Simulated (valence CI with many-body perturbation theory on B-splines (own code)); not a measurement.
## Bk²³⁺ in brief

Computed by valence CI with perturbative core correlation (CI+MBPT): six valence electrons over a frozen Dirac-Fock core [Xe] 4f14, radial functions for each j: 7 s, 7 p, 8 d, 6 f, 4 g, 1 h, with the one-electron correlation potential Σ1 (screened to all orders), the two-electron term Σ2, the three-electron term Σ3, Breit, model QED; selected single and double excitations, second order for the rest, scaled by the run's own slope (own B-spline code, finite nucleus).

No measured spectrum was set against this ion. As an estimate, terms of the open shell hold to 2 to 4 % of their energy, and close levels can change places. Not all symmetries were solved, so the list stops early. Among the levels kept, up to 560 cm⁻¹ of a level comes from second order outside the variational space, and about a tenth of that is noise between levels of different J, which matters for small intervals. Only levels of the ground parity were solved; by the run's estimate the other parity begins above the list, which can be wrong where configurations are misplaced.

Levels are named by their leading jj configuration (3d3/2^4 stands for four electrons in 3d with j = 3/2), which in mixed levels can hold well under half, so a name can repeat and another be missing.

Rates and lifetimes use the calculated energies. Strong lines usually hold to 10 to 20 %, long lifetimes can be off by a factor of two.

(1) What is the ground level?

(2) What is the ionisation energy?

(3) How well does LS coupling describe the low levels?

(4) Name the longest-lived excited levels whose lifetime is computed, and their main decay.

Results:

(1) (5d3/2^4 5d5/2^2) J=4, composition 40 % 5d6 3F + 32 % 5d6 5D + 13 % 5d6 1G, g = 1.257.

(2) 622.25 eV; NIST lists 621 ± 4 eV (theoretical).

(3) Among the lowest 6 levels the leading LS term, summed over configurations, holds 48 % on average. For single configurations the figures are 48 % in LS and 95 % in jj coupling. Terms mix most in the J = 2 level at 1.684 eV, where the leading one holds 39 %.

(4) (5d3/2^4 5d5/2^2) J=2 at 1.684 eV lives 416 s, mostly by E2 to (5d3/2^4 5d5/2^2) J=4; (5d3/2^4 5d5/2^2) J=0 at 5.766 eV lives 1.36 s, mostly by E2 to (5d3/2^4 5d5/2^2) J=2.

The calculation behind this took 37 min of wall time on one thread of Intel Xeon at 2.3 GHz. The host was shared with other jobs, which can slow a run.
